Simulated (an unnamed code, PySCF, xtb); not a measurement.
Energy difference 2 R1 → P1, each structure at its B3LYP-D3(BJ)/def2-TZVP stationary point, reached from a drawn start (curvature not checked).
P1, H4O2 (SMILES O.O) (charge 0, multiplicity 1, Z-matrix in Å and degrees):
```
O
H 1 0.9636
H 1 0.9636 2 105.72
H 1 1.9312 2 109.18 3 117.31
O 4 0.9707 1 172.56 2 -57.80
H 5 0.9616 4 105.41 1 -179.79
```
R1: H2O (SMILES O), charge 0, multiplicity 1.

P less R. No zero-point or thermal terms. One arrangement of each flexible species, with no search for the lowest. No counterpoise correction.

The values were computed with the unnamed code (Gaussian basis) for Hartree–Fock, density functionals and correlated methods; PySCF for the D3/D4 terms; xtb for the GFN methods. No computed number here is a measurement.

Question: Predict the reaction energy from GFN1-xTB.

Answer: -4.8 kcal/mol

Question: Estimate the reaction energy that B3LYP-D4/def2-TZVPPD returns for this input.

Answer: -5.1 kcal/mol

Question: What reaction energy does wB97M-V/def2-TZVPPD give?

Answer: -5.0 kcal/mol

The unnamed code is a first-principles code.
